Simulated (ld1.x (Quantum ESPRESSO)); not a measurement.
Scattering properties, TM potential for Ta

```json
{
 "Element": "tantalum (Ta)",
 "Generator": "ld1.x (Quantum ESPRESSO) 7.5",
 "Type": "norm-conserving Troullier–Martins (Kleinman–Bylander form)",
 "Functional": "LDA (PZ)",
 "Relativity": "fully relativistic",
 "Frozen core": "[Xe] 4f14",
 "Valence charge": "5",
 "Reference configuration": "5d3 6s0 6p0 (charge +2)",
 "Partial waves": "6p (bound, empty): rc 2.45 bohr; 5d (bound): rc 1.50 bohr; 6s (bound, empty): rc 2.30 bohr",
 "Local potential": "the s channel",
 "Core correction": "a·sin(br)/r model core, default radius (core density twice the valence density)"
}
```

Open shells are filled in proportion to 2j + 1 (rel_dist='average').

The phase is arctan(r·u′/u) with u = r·R(r), unwrapped; energies in Ry, scanned from -3 to 5 Ry. A pole is an energy at which the radial function vanishes at the test radius. The pseudo phase is shifted by a multiple of π to meet the all-electron one at the reference energy, and phase errors are pseudo minus all-electron; the curves can meet again beyond the range given. Levels narrower than the energy grid can be missing from the lists of poles.

**Question.** For each channel, where are the poles, and over which energies does the pseudopotential scatter like the atom?

**Answer.**

| channel | radius (bohr) | reference energy (Ry) | poles, all-electron | poles, pseudo | unbroken range about the reference energy with phases within 0.05 rad | phase error 1 Ry above the reference energy (rad) |
| --- | --- | --- | --- | --- | --- | --- |
| s | 2.66 | -1.38 | 1.15 | 0.69, 4.53 | below 0.8 | -0.019 |
| p1/2 | 2.66 | -0.99 | 2.40 | 1.84 | below 2.2 | -0.047 |
| p3/2 | 2.66 | -0.91 | 3.01 | 1.91 | -3.0 to -0.4 | -0.151 |
| d3/2 | 2.66 | -1.40 | -0.80 | -0.77 | below 0.4 | +0.017 |
| d5/2 | 2.66 | -1.35 | -0.69 | -0.66 | below 0.5 | +0.016 |

Note: ghost state, extra bound levels that the all-electron valence spectrum of the same l lacks: p3/2 at -251.8 eV. A true bound ghost makes a file unfit for plane-wave use.

Phases in the d3/2 channel:

```tsv
E (Ry)	all-electron	pseudo
-3.00	1.259	1.264
-2.52	1.175	1.182
-2.04	0.944	0.956
-1.56	-0.436	-0.430
-1.08	-1.435	-1.430
-0.60	-1.630	-1.617
-0.12	-1.732	-1.708
0.36	-1.826	-1.780
0.84	-1.954	-1.858
1.32	-2.202	-1.967
1.80	-2.867	-2.156
2.28	-3.873	-2.564
2.76	-4.300	-3.372
3.24	-4.471	-4.016
3.72	-4.560	-4.298
4.20	-4.617	-4.437
4.68	-4.657	-4.517
```

The run behind this needed 2.1 s of wall time on one thread (processor not recorded).
